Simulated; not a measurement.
Gas-phase electronic energies from the program, PBE0-D4/def2-TZVP geometries. CCSD(T)/CBS is the MP2 limit (def2-TZVPP, def2-QZVPP) plus CCSD(T) − MP2 in def2-TZVPP, frozen cores. This one scheme is used for every species. Functionals use def2-TZVPP. Each species was taken in one conformer, which may not be the lowest.

Reaction (ligand exchange at the Al–O bond): `[OH][Al]([OH])[O][SiH3]` + CH₃OH → `C[O][Al]([OH])[O][SiH3]` + H₂O

Problem. Is it downhill or uphill in electronic energy at CCSD(T)/CBS, and by how much? (An estimate is asked.)

Solution. The program gave: Nearly level: ΔE = +0.02 eV.

Problem. What do these levels give: r2SCAN-D4, ωB97X-V, ωB97M-V, HF/def2-TZVPP, MP2/def2-QZVPP, HF/CBS(def2)? (Estimate.)

Solution. The calculation gave: r2SCAN-D4 0.04, ωB97X-V 0.04, ωB97M-V 0.04, HF/def2-TZVPP 0.06, MP2/def2-QZVPP 0.02, HF/CBS(def2) 0.05 eV.

Largest T1 diagnostic among the species: 0.012.

The D4 term adds −0.05 eV with B3LYP and −0.03 eV with PBE0; it sums over pairs of atoms, weighted by their polarisabilities, and B3LYP, whose exchange is more repulsive, gets the larger term.

B3LYP here is the variant with VWN-RPA as its local correlation; programs differ in this.

Wall times of runs on species here: PBE0-D4/def2-TZVP vibrational analysis (3 runs), 0.8 to 93 s each. They ran on 2 threads of AMD EPYC 7R13 (where recorded), plus one NVIDIA H100 GPU for one of the runs. Some shared hosts and GPUs; development build.
